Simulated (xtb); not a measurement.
C₄H₁₀N, charge -1, triplet, geometry from GFN2-xTB of the parent state (a state made from the parent by changing its charge; the spin is typed, not shown lowest).

Here is a job for xtb.
```
$ xtb mol.xyz --gfn 1 --chrg -1 --uhf 2 --json

# file mol.xyz
15

C      0.15440804     1.18134810    -0.96239421
C      0.06778633     0.03155092     0.15198569
C      0.56023097    -1.27711939    -0.63303642
C     -1.43442923    -0.17806727     0.43828225
N      0.71118369     0.29712686     1.34158682
H     -0.42593634     0.94049952    -1.85776302
H     -0.21990730     2.11265907    -0.53884290
H      1.19501760     1.33253437    -1.25114456
H      0.48167996    -2.13754304     0.03055132
H     -0.02804130    -1.46994095    -1.53483936
H      1.60655609    -1.16055783    -0.91714815
H     -1.55664959    -1.00502235     1.13476618
H     -1.84095740     0.71730888     0.90402763
H     -1.99577242    -0.39299557    -0.47436745
H      1.71774819     0.43689573     1.14462862
```

Problem. What does this run give for the partial charges in atom order, total energy?

Solution. 
The partial charges in atom order comes out as C1 -0.05, C2 0.19, C3 -0.05, C4 -0.07, N5 -0.44, H6 -0.07, H7 -0.07, H8 -0.11, H9 -0.07, H10 -0.07, H11 -0.11, H12 -0.07, H13 -0.07, H14 -0.07, H15 0.11. The total energy is -17.007642 Ha.
